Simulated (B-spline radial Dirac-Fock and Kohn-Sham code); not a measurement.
**Compton profile of Es**

System: the Es atom, [Rn] 5f11 7s2.

The run's input, task.json:

```json
{"items": [{
  "Z": 99,
  "q": 0,
  "cfg": [[1, 0, 2], [2, 0, 2], [2, 1, 6], [3, 0, 2], [3, 1, 6], [3, 2, 10], [4, 0, 2], [4, 1, 6], [4, 2, 10], [4, 3, 14], [5, 0, 2], [5, 1, 6], [5, 2, 10], [5, 3, 11], [6, 0, 2], [6, 1, 6], [7, 0, 2]],
  "A": 252,
  "rrms": 5.8505,
  "do": ["scatter"],
  "s": [0.0, 0.05, 0.1, 0.15, 0.2, 0.25, 0.3, 0.35, 0.4, 0.45, 0.5, 0.6, 0.7, 0.8, 0.9, 1.0, 1.1, 1.2, 1.4, 1.6, 1.8, 2.0, 2.5, 3.0, 3.5, 4.0, 5.0, 6.0],
  "pz": [0, 0.1, 0.2, 0.3, 0.4, 0.5, 0.6, 0.8, 1.0, 1.2, 1.4, 1.6, 1.8, 2.0, 2.5, 3.0, 4.0, 5.0, 7.0, 10.0, 15.0, 20.0, 30.0, 40.0, 60.0, 100.0],
  "hv_scatter": [1000, 2000, 5000, 8047.8, 10000, 17479.3, 20000, 30000, 50000, 100000, 200000, 500000, 1000000]
}]}
```

Run with: `python xray_run.py task.json out`

The computed values come from a radial atomic solver: the impulse approximation on Dirac-Fock orbitals of the configuration average with a finite nucleus. pz is in atomic units of momentum; subshell profiles are per electron, for a selection of subshells; open shells are spread over both j values by their weights.

```tsv
pz	J total	J 2p1/2	J 5p3/2	J 6p1/2	J 7s1/2
0	13.72	0.0113	0.150	0.338	1.89
0.1	13.20	0.0113	0.150	0.338	1.64
0.2	12.02	0.0113	0.150	0.338	1.07
0.3	10.90	0.0113	0.150	0.336	0.549
0.4	10.14	0.0113	0.150	0.333	0.235
0.5	9.704	0.0113	0.150	0.326	0.0998
0.6	9.406	0.0113	0.150	0.316	0.0595
0.8	8.853	0.0113	0.149	0.283	0.0528
1	8.228	0.0113	0.147	0.237	0.0439
1.2	7.610	0.0113	0.143	0.186	0.0286
1.4	7.068	0.0113	0.139	0.136	0.0160
1.6	6.620	0.0113	0.132	0.0947	0.00837
1.8	6.250	0.0113	0.124	0.0633	0.00466
2	5.931	0.0113	0.115	0.0418	0.00323
2.5	5.221	0.0113	0.0891	0.0192	0.00280
3	4.532	0.0113	0.0627	0.0165	0.00240
4	3.323	0.0113	0.0258	0.0135	0.000870
5	2.555	0.0113	0.0132	0.00649	0.000339
7	1.840	0.0113	0.0113	0.00179	0.000262
10	1.199	0.0112	0.00391	0.00124	5.40e-05
15	0.6055	0.0109	0.00129	0.000197	3.15e-05
20	0.3493	0.0102	0.000784	0.000166	8.00e-06
30	0.1431	0.00790	0.000104	2.92e-05	3.52e-06
40	0.07001	0.00542	8.71e-05	1.07e-05	1.53e-06
60	0.02338	0.00215	3.49e-05	7.59e-06	< 1e-6
100	0.005791	0.000360	3.03e-06	1.39e-06	< 1e-6
```

J(0) = 13.72. The 7s1/2 subshell gives the largest part, 28 %.

Mean momentum ⟨p⟩ by subshell (a.u.): 1s1/2 129, 2s1/2 45.8, 2p1/2 59.0, 2p3/2 45.1, 3s1/2 22.4, 3p1/2 26.6, 3p3/2 22.4, 3d3/2 26.9, 3d5/2 25.7, 4s1/2 12.0, 4p1/2 13.6, 4p3/2 11.9, 4d3/2 13.4, 4d5/2 12.9, 4f5/2 14.3, 4f7/2 14.0, 5s1/2 6.18, 5p1/2 6.67, 5p3/2 5.85, 5d3/2 6.00, 5d5/2 5.76, 5f5/2 4.65, 5f7/2 4.49, 6s1/2 2.56, 6p1/2 2.59, 6p3/2 2.06, 7s1/2 0.554.
